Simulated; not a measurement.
Os4+, configuration [Kr] 4d10 4f14 5p6 5d4 6p2 (not the ground configuration). Calculated with a radial shooting solver on a logarithmic mesh with Libxc functionals: Dirac Kohn-Sham, BP86, spin-unpolarised, spherical densities, finite nucleus; open shells fill j = l - 1/2 first; Fermi nuclear charge, rms radius 5.4126 fm.

Spin-orbit splittings of the eigenvalues, e(l+1/2) - e(l-1/2), with zeta = 2 splitting/(2l+1) and mean radii in bohr:

shell	occ.	splitting (eV)	zeta (eV)	<r> j=l-1/2	<r> j=l+1/2
2p	6	1532	1021	0.06130	0.06949
3p	6	334.0	222.7	0.1834	0.1986
3d	10	72.36	28.94	0.1734	0.1780
4p	6	78.48	52.32	0.4356	0.4690
4d	10	14.55	5.822	0.4819	0.4931
4f	14	2.848	0.8137	0.5447	0.5522
5p	6	13.62	9.083	1.058	1.141
5d	4	1.717	0.6870	1.412	1.444
6p	2	2.608	1.739	2.458	2.610

Time and hardware: the run behind this took 0.22 s (wall time) on one thread (processor not recorded).
